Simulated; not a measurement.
Reactions of C2H7ClInN (`C[NH][In]([CH3])[Cl]`).

Gas-phase electronic energies from the program, PBE0-D4/def2-TZVP geometries. CCSD(T)/CBS adds triple-zeta CCSD(T) − MP2 to the extrapolated MP2 energy (def2 sets, frozen cores). This one scheme is used for every species, atoms too. DFT in def2-TZVPP. No spin–orbit coupling; open shells (•) take unrestricted orbitals. Spin–orbit coupling would lower the free atoms: a little for C, Cl; strongly for In. Elements past krypton have def2 core potentials. For In outer-core shells are correlated without core-valence functions, so the limit isn't a true one: a few kJ/mol of doubt a bond, and 10 to 20 or more in all where bonds break to atoms. One conformer a species, not always the lowest.

```tsv
reaction	CCSD(T)/CBS(def2) (kJ/mol)
`C[NH][In]([CH3])[Cl]` → 2 C• + Cl• + 7 H• + In• + N•	4087
`C[NH][In]([CH3])[Cl]` → `[CH3][InH][Cl]` + `C=N`	141
`C[NH][In]([CH3])[Cl]` + `CSS` → `CSSC` + `[CH3][In]([NH2])[Cl]`	?
`C[NH][In]([CH3])[Cl]` + H₂S → `[CH3][In]([SH])[Cl]` + CH₃NH₂	-80
`C[NH][In]([CH3])[Cl]` + H–F → `C[NH][In]([CH3])[F]` + HCl	?
`C[NH][In]([CH3])[Cl]` → `[CH2]` (triplet) + `[CH3][In]([NH2])[Cl]`	392
`C[NH][In]([CH3])[Cl]` → `C[CH2][In]([NH2])[Cl]`	-33
`C[NH][In]([CH3])[Cl]` + H₂ → `[CH3][InH][Cl]` + CH₃NH₂	?
`C[NH][In]([CH3])[Cl]` + NH₃ → `[CH3][In]([NH2])[Cl]` + CH₃NH₂	1
`C[NH][In]([CH3])[Cl]` + H₂ → `C[NH][InH][CH3]` + HCl	115
```

**Question.** Fill in the missing values. (An estimate is asked.)

**Answer.** The program gave: `C[NH][In]([CH3])[Cl]` + `CSS` → `CSSC` + `[CH3][In]([NH2])[Cl]`: -46.2 kJ/mol; `C[NH][In]([CH3])[Cl]` + H–F → `C[NH][In]([CH3])[F]` + HCl: +59.3 kJ/mol; `C[NH][In]([CH3])[Cl]` + H₂ → `[CH3][InH][Cl]` + CH₃NH₂: +0.1 kJ/mol.

Largest T1 diagnostic: 0.015, for In•.

Wall times of runs on species here (2 to 12 atoms): PBE0-D4/def2-TZVPP single point (17 runs), 0.05 to 23 s each on 2 to 4 threads, plus one NVIDIA H100 GPU for 2 of the runs; PBE0-D4/def2-TZVP vibrational analysis (15 runs), 0.15 s to 9.3 min each on 2 to 4 threads, plus one NVIDIA H100 GPU for one of the runs. They ran on various AMD EPYC, Arm Neoverse and Intel Xeon processors (where recorded). Some hosts and some GPUs were shared, so the times are rough. The program was a development build.
